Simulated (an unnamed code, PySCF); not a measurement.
Gas-phase reaction 4 R1 + R2 → P1 + 3 P2 + P3, each structure at its B3LYP-D3(BJ)/def2-TZVP stationary point, reached from a drawn start (curvature not checked).
P1, CH4 (SMILES C) (charge 0, multiplicity 1):
```tsv
atom	x (Å)	y (Å)	z (Å)
C	0.0000	0.0000	0.0000
H	0.6289	0.6289	0.6289
H	-0.6289	-0.6289	0.6289
H	0.6289	-0.6289	-0.6289
H	-0.6289	0.6289	-0.6289
```
R1, H2 (SMILES [H][H]) (charge 0, multiplicity 1, Z-matrix in Å and degrees):
```
H
H 1 0.7440
```
P2: HCl (SMILES Cl), charge 0, multiplicity 1.
P3: SiH4 (SMILES [SiH4]), charge 0, multiplicity 1.
R2: CH3Cl3Si (SMILES C[Si](Cl)(Cl)Cl), charge 0, multiplicity 1.

P less R. No zero-point or thermal terms.

Cores are frozen in the correlated methods. CBS: X⁻³ extrapolation of the correlation energy, Hartree–Fock from the larger set.

Programs: unnamed code; PySCF for the D3/D4 terms. All values are computed, each at the level named.

Question: What reaction energy does BHLYP/def2-TZVPP give?

Answer: 177 kJ/mol

Question: Give the reaction energy at the level MP2/CBS(cc-pV(T+d)Z, cc-pV(Q+d)Z) + ΔCCSD(T)/cc-pV(T+d)Z.

Answer: 219 kJ/mol

Question: Predict the reaction energy from B3LYP-D4/def2-TZVPP.

Answer: 214 kJ/mol
